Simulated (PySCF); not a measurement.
Job file and geometry (Å, from GFN2-xTB) of an NMR shielding run on `C=C[C@@H](C=O)[Si@H](C)[AsH2]`, C₅H₁₁AsOSi, GIAO PBE0/pcSseg-1 NMR shielding, non-relativistic, gas phase (PySCF); density fitting, a coarse starting grid and PySCF grid level 2 are the driver's defaults:

```
$ OMP_NUM_THREADS=1 python probes_run.py task.json out

{"job": {"kind": "nmr", "xc": "PBE0", "basis": "pcSseg-1"}, "charge": 0, "multiplicity": 1}
C     -2.474780    -0.147025    -0.623732
C     -1.826845     0.735180     0.120923
C     -0.584154     0.473919     0.877238
C     -0.468673    -0.820917     1.545754
O      0.441614    -1.120051     2.290781
Si     1.029850     0.539052    -0.257628
C      0.790570    -0.652395    -1.724086
As     2.756820    -0.185087     1.121645
H     -2.142870    -1.165411    -0.734748
H     -3.376427     0.114856    -1.149637
H     -2.197880     1.750085     0.181539
H     -0.379506     1.265878     1.599699
H     -1.251208    -1.563291     1.304787
H      0.987729     1.922579    -0.783588
H      1.646878    -0.595089    -2.390784
H      0.716361    -1.679986    -1.373363
H     -0.098814    -0.428457    -2.304806
H      3.779176     0.554645     0.284506
H      2.642356     1.010766     2.008039
```

Task: What does the program print?

Result: 
```
coarse grid: 72016 points
cycle   1  E = -2796.5713740585  dE =  8.647e-02  |g| = 1.056e+00  |ddm| = 4.031e+00
cycle   2  E = -2796.1527472579  dE =  4.186e-01  |g| = 1.716e+00  |ddm| = 2.620e+00
cycle   3  E = -2796.6995836880  dE = -5.468e-01  |g| = 4.103e-01  |ddm| = 2.262e+00
cycle   4  E = -2796.7293413550  dE = -2.976e-02  |g| = 8.553e-02  |ddm| = 3.797e-01
cycle   5  E = -2796.7307533946  dE = -1.412e-03  |g| = 2.242e-02  |ddm| = 1.097e-01
cycle   6  E = -2796.7308721843  dE = -1.188e-04  |g| = 8.831e-03  |ddm| = 3.090e-02
cycle   7  E = -2796.7308908448  dE = -1.866e-05  |g| = 2.710e-03  |ddm| = 9.449e-03
cycle   8  E = -2796.7308926485  dE = -1.804e-06  |g| = 5.971e-04  |ddm| = 3.470e-03
final grid: 151344 points
cycle   9  E = -2796.7308969523  dE = -1.172e-08  |g| = 9.624e-04  |ddm| = 3.123e-03
cycle  10  E = -2796.7308964508  dE =  5.015e-07  |g| = 1.871e-03  |ddm| = 2.248e-03
cycle  11  E = -2796.7308971418  dE = -6.910e-07  |g| = 1.822e-04  |ddm| = 1.574e-03
cycle  12  E = -2796.7308971503  dE = -8.522e-09  |g| = 2.052e-05  |ddm| = 2.216e-04
cycle  13  E = -2796.7308971504  dE = -6.776e-11  |g| = 9.017e-06  |ddm| = 2.573e-05
converged SCF energy = -2796.7308971504

GIAO shielding tensors (ppm)
atom      isotropic    diamagn.    paramagn.     s11        s22        s33       span
  0 C       66.765     256.672    -189.907    -42.009     71.857    170.446    212.455
  1 C       47.356     255.390    -208.034    -75.971     56.530    161.510    237.481
  2 C      133.892     259.371    -125.479    106.805    144.982    149.889     43.083
  3 C      -23.693     251.172    -274.865   -107.250    -49.507     85.678    192.928
  4 O     -332.655     400.787    -733.442   -933.692   -408.208    343.936   1277.627
  5 Si     340.192     881.037    -540.845    279.150    336.873    404.553    125.403
  6 C      191.859     254.621     -62.762    187.569    192.887    195.122      7.554
  7 As    2000.298    2878.356    -878.058   1863.103   1991.728   2146.062    282.959
  8 H       26.242      33.799      -7.557     22.142     26.416     30.168      8.026
  9 H       26.137      28.921      -2.784     23.468     25.392     29.552      6.083
 10 H       25.251      31.030      -5.779     22.598     25.455     27.700      5.102
 11 H       28.623      33.661      -5.038     23.706     28.359     33.803     10.097
 12 H       21.802      31.007      -9.205     19.491     21.143     24.773      5.282
 13 H       26.711      30.480      -3.768     23.359     24.998     31.777      8.418
 14 H       31.582      29.785       1.797     26.308     29.225     39.214     12.906
 15 H       31.808      32.231      -0.423     27.905     29.615     37.904      9.999
 16 H       31.107      32.253      -1.146     25.501     29.430     38.390     12.890
 17 H       30.045      29.296       0.749     22.415     24.363     43.356     20.941
 18 H       29.918      30.335      -0.417     22.340     24.889     42.524     20.183
```

Relativistic effects, spin–orbit coupling among them, are left out; they matter for As and for the light atoms bonded to it.

Size and cost of the density-fitted run: 222 basis functions, 110 s wall time on 1 thread of an Arm Neoverse N1, shared host; peak memory 0.99 GiB.
